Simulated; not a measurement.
Species: Ce4+. Configuration: [Kr] 4d9 4f1 5s2 5p6 (not the ground configuration). Calculated with a radial shooting solver on a logarithmic mesh with Libxc functionals: scalar-relativistic Kohn-Sham, PBE, spin-polarised, spherical densities, finite nucleus; open shells are filled with parallel spins first (spin-orbit coupling, left out, can overturn this in heavy ions); Fermi nuclear charge, rms radius 4.8771 fm.

Normalised radial functions P(r) = r R(r), r in bohr:

r         4f down
0.001499   0.0000
0.001983   0.0000
0.002603   0.0000
0.003444   0.0000
0.004521   0.0000
0.005981   0.0000
0.007851   0.0000
0.01039    0.0000
0.01363    0.0001
0.01804    0.0001
0.02368    0.0004
0.03133    0.0011
0.04146    0.0028
0.05441    0.0070
0.072      0.0172
0.0945     0.0390
0.125      0.0848
0.1641     0.1669
0.2172     0.3060
0.285      0.4975
0.3771     0.7277
0.495      0.9264
0.655      1.0250
0.8597     0.9708
1.138      0.7866
1.505      0.5426
1.976      0.3112
2.614      0.1353
3.431      0.0436
4.54       0.0084

4f down (empty): eigenvalue -47.894 eV, 0 radial nodes, <r> = 0.956 bohr, 90 % of the charge inside 1.59 bohr.

The calculation behind this took 0.29 s of wall time on one thread (processor not recorded).
